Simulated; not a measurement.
Isoelectronic series with 91 electrons, each ion in its NIST ground configuration. All-electron calculation, scalar-relativistic Kohn-Sham, SCAN, spin-polarised, spherical densities, finite nucleus; open shells are filled with parallel spins first (spin-orbit coupling, left out, can overturn this in heavy ions); meta-GGA in the generalised Kohn-Sham scheme; Fermi nuclear charge, rms radius of each element as measured or else 0.836 A^(1/3) + 0.57 fm. Program: a radial shooting solver on a logarithmic mesh with Libxc functionals. Total energies (hartree) and orbital eigenvalues (Ry):

Pa: configuration [Rn] 5f2 6d1 7s2; E (hartree) -27194.7388; 5f up -0.19982; 6p down -1.64411
Cm5+: configuration [Rn] 5f5; E (hartree) -31199.2373; 5f up -4.72416; 6p down -5.68686
Md10+: configuration [Rn] 5f5; E (hartree) -35585.7675; 5f up -13.17728; 6p down -12.67578
Sg15+: configuration [Rn] 5f5; E (hartree) -40385.1063; 5f up -24.12077; 6p down -21.50381

Cost: 4 timed runs behind this took 0.36 to 1.5 s of wall time each, on one thread (processor not recorded).
